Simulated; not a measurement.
Which isomer of CH5GaO2 gives these data?

These gas-phase data were calculated for one isomer of CH5GaO2 at B3LYP-D3(BJ)/def2-SVP (harmonic, unscaled wavenumbers; equilibrium rotational constants with average atomic masses):

* rotational constants: 6.269, 5.008, 2.834 GHz
* all wavenumbers above 1500 cm⁻¹: 3856, 3843, 3151, 3138, 3043

Candidates:

(1) `[CH3][Ga]([OH])[OH]`, a singlet
(2) `C[O][GaH][OH]`, a singlet

Problem. Which structure fits?

Solution. Candidate (1). No mode falls between 1700 and 2150 cm⁻¹, where the Ga–H stretch of (2) would stand.

The same quantities for all candidates:

|  | rotational constants (GHz) | wavenumbers above 1500 cm⁻¹ | E above the lowest, B3LYP-D3(BJ)/def2-SVP (kcal/mol) |
| --- | --- | --- | --- |
| (1) | 6.269, 5.008, 2.834 | 3856, 3843, 3151, 3138, 3043 | 0.0 |
| (2) | 16.51, 2.724, 2.374 | 3839, 3053, 3036, 2967, 2026 | 17.8 |

Harmonic stretches to hydrogen usually lie a few per cent above observed fundamentals. Each candidate is one conformer. Programs: an electronic-structure code.

Time and hardware: 4 timed runs behind this (inputs of 9 atoms) took 11 to 83 s of wall time each, on 2 threads of Intel Xeon 6975P-C (Granite Rapids). The hosts were shared, and the program was a development build.
